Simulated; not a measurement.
Results of a calculation; reference values are marked as such.
U II, 91 electrons, occupied as [Rn] 5f1.5 6d1.5 7s2 (fractional occupations, a model configuration). Code: a radial shooting solver on a logarithmic mesh with Libxc functionals. Model: Dirac Kohn-Sham, PBEsol, spin-unpolarised, spherical densities, finite nucleus; open shells are shared between the two j in proportion to 2j + 1; Fermi nuclear charge, rms radius 5.8571 fm.

Radial electron density D(r) = 4 pi r^2 rho(r):

| r (bohr) | D(r) (e/bohr) |
|---|---|
| 0.0008759 | 19.21 |
| 0.001197 | 28.88 |
| 0.001648 | 42.82 |
| 0.002251 | 60.94 |
| 0.0031 | 83.83 |
| 0.004235 | 108.2 |
| 0.005786 | 129.7 |
| 0.007968 | 141.9 |
| 0.01089 | 139.7 |
| 0.01487 | 128.7 |
| 0.02048 | 127.0 |
| 0.02798 | 149.3 |
| 0.03822 | 175.9 |
| 0.05264 | 167.3 |
| 0.07191 | 144.0 |
| 0.09904 | 163.1 |
| 0.1353 | 164.0 |
| 0.1848 | 112.8 |
| 0.2545 | 117.9 |
| 0.3477 | 110.2 |
| 0.4751 | 55.89 |
| 0.6542 | 39.05 |
| 0.8938 | 26.25 |
| 1.221 | 13.67 |
| 1.682 | 8.090 |
| 2.297 | 3.724 |
| 3.164 | 1.620 |
| 4.322 | 0.6136 |
| 5.905 | 0.1032 |
| 8.131 | 0.005010 |

D(r) has 4 maxima, at r = 0.00884, 0.0421, 0.117, 0.292 bohr, and minima at 0.0180, 0.0743, 0.208 bohr, inside which lie 2.06, 10.90, 30.13 electrons.

Run time: the run behind this took 0.16 s of wall time on one thread (processor not recorded).
